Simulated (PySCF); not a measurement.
# [Sm(Cp)]2+ at several levels of theory

Computed with PySCF 2.14.0 (density fitting, no spin-orbit coupling) at the geometry relaxed with PBE0:

```xyz
11
[Sm(Cp)]2+ (singlet in the valence; each metal's 4f electrons, 5 of them, lie in its core potential, out of spins and levels)
Sm    0.0000    0.0000   -0.6391
C     1.2100    0.0000    1.6193
C     0.3739    1.1507    1.6193
C    -0.9789    0.7112    1.6193
C    -0.9789   -0.7112    1.6193
C     0.3739   -1.1507    1.6193
H     2.3043    0.0000    1.6673
H     0.7121    2.1915    1.6673
H    -1.8642    1.3544    1.6673
H    -1.8642   -1.3544    1.6673
H     0.7121   -2.1915    1.6673
```

```
level                                                 basis    state  HOMO (eV)  gap (eV)  charge on Sm1 (e)  population of f-type functions on Sm1 (polarisation alone where 4f lies in the core)  dipole about the centre of mass (D)  largest force component (eV/Å)
 PBE0     Sm lcecp-1-SVP with ECP51, C def2-SVP, H def2-SVP  singlet     -17.03      4.81               1.53                                                                                  0.03                                 3.03                            0.00
 PBE0  Sm lcecp-1-TZVP with ECP51, C def2-TZVP, H def2-TZVP  singlet     -16.86      4.78               1.73                                                                                  0.03                                 2.87                            0.35
```

In the lcecp rows the 4f levels are missing from HOMO and gap, and the state counts the valence alone.

Charges are Mulliken's, which hang on the basis. The relaxation used the grid (50, 194), these runs (75, 302) or, all-electron (x2c bases, spin-free X2C Hamiltonian), (99, 590).

**Question.** A further run in the first row's basis gives HOMO (eV) -19.05, gap (eV) 9.10, charge on Sm1 (e) 1.58, population of f-type functions on Sm1 (polarisation alone where 4f lies in the core) 0.04, dipole about the centre of mass (D) 3.70, largest force component (eV/Å) 0.63. Which level was it?
A. wB97X
B. r2SCAN

**Answer.** A. The others give HOMO -16.21 eV (r2SCAN).

In the first row's basis the gap widens with exact exchange: 3.4 eV for r2SCAN (none); 4.8 eV for PBE0 (a fixed share); 9.1 eV for wB97X (rising or full at long range).

An lcecp potential fixes the number of 4f electrons, so in runs with it no electron can move into or out of that shell.

Timing: 4 timed runs behind this (inputs of 11 atoms) took 12 to 28 s of wall time each, on 2 threads of Arm Neoverse V1. The hosts were shared with other jobs, which can slow a run.
